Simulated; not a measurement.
## Sm(CN)2 in a box, plane waves

DFT PBE+U, scalar-relativistic, plane waves, PAW, molecule in a box. The geometry was relaxed with Gaussian bases (TPSS; Sm lcecp-0-SVP with ECP52, C def2-SVP, N def2-SVP).

```yaml
crystal:
  lattice:
    - [10.35, 0.0, 0.0]
    - [0.0, 9.12, 0.0]
    - [0.0, 0.0, 15.9]
  atoms:
    - { symbol: Sm, position: [0.564943, 0.50651425, 0.49994277], spin: 6.0 }
    - { symbol: C, position: [0.46166473, 0.496125, 0.64484528] }
    - { symbol: "N", position: [0.43478261, 0.49342105, 0.7168673] }
    - { symbol: C, position: [0.46166473, 0.496125, 0.35504088] }
    - { symbol: "N", position: [0.43478261, 0.49342105, 0.28301887] }
basis:
  ecutwfc: 420
  ecutrho_ratio: 4
kpoints:
  mp_grid: { grid: [1, 1, 1] }
hamiltonian:
  xc: pbe
  hubbard: { sites: [{ species: Sm, l: f, u_eff: 5.0 }] }
scf:
  occupations: { method: gaussian, width: 0.01 }
output:
  forces: true
  eigenvalues: true
  populations: true
  hubbard: { sites: [{ species: Sm, l: f }] }
magnetization:
  spin_polarized: true
```

Command:
```sh
dft run input.yaml --threads 2 --pin off --max-ram 5120MiB --backend cpu --events-out ev --progress --plain --runs-dir out
```
It took 55 s on 2 threads of Arm Neoverse V1, with other jobs on the host, peak memory 1.1 GiB.

(1) How does the SCF go?

(2) Which levels lie next to the highest filled one (eV, counted from it)?

(3) How is the f shell of Sm1 filled?

(4) What forces are left at this geometry, relaxed with Gaussian bases (eV/Å)?

The open shells may stand above their lowest state.

The forces come from the other functional as well as from the basis.

No frequency check is given that shows the relaxed geometry to be a minimum. An lcecp potential fixes the number of 4f electrons, so in runs with it no electron can move into or out of that shell.

## Answers

(1) 
```
SCF iter   1: F=—  HF=-9513.906532 eV  |F-HF|=—  |Δ(HF+E_count)|=         —  Δρ=1.78e-2 (↑1.78e-2 ↓1.44e-2)
Mixer restart at iter 1: flushing history
preconditioner: auto → none  [metal: Δε(μ)=0.006 eV  Ē_g=8.947 eV  σ=0.010 eV  W_gap=0.30  n_scr=82 (ndim 8)  ℏωp=4.5 eV  f_vac=0.
SCF iter   2: F=—  HF=-9510.062571 eV  |F-HF|=—  |Δ(HF+E_count)|=    3.84e0  Δρ=1.27e-2 (↑1.27e-2 ↓8.75e-3)
preconditioner: auto → Resta (q_TF=auto, 1.451 Å⁻¹)  ε∞=1.4  [insulator: Δε(μ)=0.068 eV  Ē_g=7.429 eV  σ=0.010 eV  W_gap=1.00  n_s
...
SCF iter  44: F=—  HF=-9511.581566 eV  |F-HF|=—  |Δ(HF+E_count)|=   1.17e-5  Δρ=2.53e-6 (↑2.53e-6 ↓1.96e-6)
SCF iter  45: F=—  HF=-9511.581566 eV  |F-HF|=—  |Δ(HF+E_count)|=   2.65e-7  Δρ=2.34e-6 (↑2.10e-6 ↓2.34e-6)
SCF iter  46: F=—  HF=-9511.581566 eV  |F-HF|=—  |Δ(HF+E_count)|=   2.35e-7  Δρ=1.31e-6 (↑1.31e-6 ↓8.32e-7)
SCF iter  47: F=—  HF=-9511.581567 eV  |F-HF|=—  |Δ(HF+E_count)|=   2.52e-7  Δρ=1.00e-6 (↑1.00e-6 ↓3.24e-7)
SCF iter  48: F=-9511.581567 eV  HF=-9511.581567 eV  |F-HF|=5.32e-8  |Δ(HF+E_count)|=   3.28e-7  Δρ=1.00e-6 (↑1.00e-6 ↓4.14e-7)
```

(2) Filled: -0.69, -0.50, -0.49, -0.46, -0.40, -0.38, -0.24, -0.18, -0.07, 0.00. Empty: 2.93, 3.40, 3.79, 3.82, 3.89, 4.38, 4.44, 4.47.

(3) Natural occupations, full = 1; up: 0.00, 1.00, 1.00, 1.00, 1.00, 1.00, 1.00; down: 0.00, 0.00, 0.00, 0.00, 0.00, 0.00, 0.00; in all 6.00 e.

(4) 
```
Sm  -0.22 -0.01  0.02
C   -0.03  0.00  0.23
N    0.14  0.01 -0.69
C   -0.04 -0.01 -0.24
N    0.14  0.01  0.69
```
